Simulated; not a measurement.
Question: All-electron atom: Np12+ in [Hg] 6p1 (the NIST ground configuration). Calculated with a radial shooting solver on a logarithmic mesh with Libxc functionals: scalar-relativistic Kohn-Sham, exchange-only LDA, spin-polarised, spherical densities, point nucleus; open shells are filled with parallel spins first (spin-orbit coupling, left out, can overturn this in heavy ions). Some entries of the table are withheld. Estimate them.

| orbital | occ. | eigenvalue (eV) | r(max) (bohr) | <1/r> (bohr^-1) |
|---|---|---|---|---|
| 1s up | 1 | -119331.1 | 0.007960 | 125.4 |
| 1s down | 1 | -119331.0 | 0.007960 | 125.4 |
| 2s up | 1 | -22560.52 | 0.04749 | 29.55 |
| 2s down | 1 | -22560.48 | 0.04749 | 29.55 |
| 2p up | 3 | -18697.29 | 0.04072 | 24.48 |
| 2p down | 3 | -18697.23 | 0.04072 | 24.48 |
| 3s up | 1 | -5859.446 | 0.1345 | 10.87 |
| 3s down | 1 | -5859.397 | 0.1345 | 10.87 |
| 3p up | 3 | -4790.715 | 0.1376 | 9.454 |
| 3p down | 3 | -4790.661 | 0.1376 | 9.454 |
| 3d up | 5 | -3881.391 | 0.1125 | 8.763 |
| 3d down | 5 | -3881.341 | 0.1125 | 8.763 |
| 4s up | 1 | -1642.969 | 0.2992 | 4.752 |
| 4s down | 1 | -1642.893 | 0.2992 | 4.752 |
| 4p up | 3 | -1293.925 | 0.3205 | 4.164 |
| 4p down | 3 | -1293.843 | 0.3205 | 4.164 |
| 4d up | 5 | -949.1711 | 0.3234 | 3.763 |
| 4d down | 5 | -949.0829 | 0.3234 | 3.764 |
| 4f up | 7 | -585.7490 | 0.2797 | 3.425 |
| 4f down | 7 | -585.6596 | 0.2797 | 3.425 |
| 5s up | 1 | -510.8344 | 0.6180 | 2.170 |
| 5s down | 1 | -510.6379 | 0.6180 | 2.170 |
| 5p up | 3 | -400.3835 | 0.6861 | (1) |
| 5p down | 3 | -400.1461 | 0.6861 | (2) |
| 5d up | 5 | -284.7442 | (3) | 1.593 |
| 5d down | 5 | -284.3591 | (4) | 1.596 |
| 6s up | 1 | -212.6273 | 1.236 | 1.054 |
| 6s down | 1 | -211.1242 | 1.232 | 1.059 |
| 6p up | 1 | (5) | 1.400 | 0.9213 |
| 6p down | 0 | (6) | 1.396 | 0.9246 |

Answer: 
(1) 5p up <1/r> (bohr^-1): 1.879
(2) 5p down <1/r> (bohr^-1): 1.880
(3) 5d up r(max) (bohr): 0.7684
(4) 5d down r(max) (bohr): 0.7681
(5) 6p up eigenvalue (eV): -176.9443
(6) 6p down eigenvalue (eV): -175.1428

Timing: the calculation behind this took 0.34 s on one thread (processor not recorded).
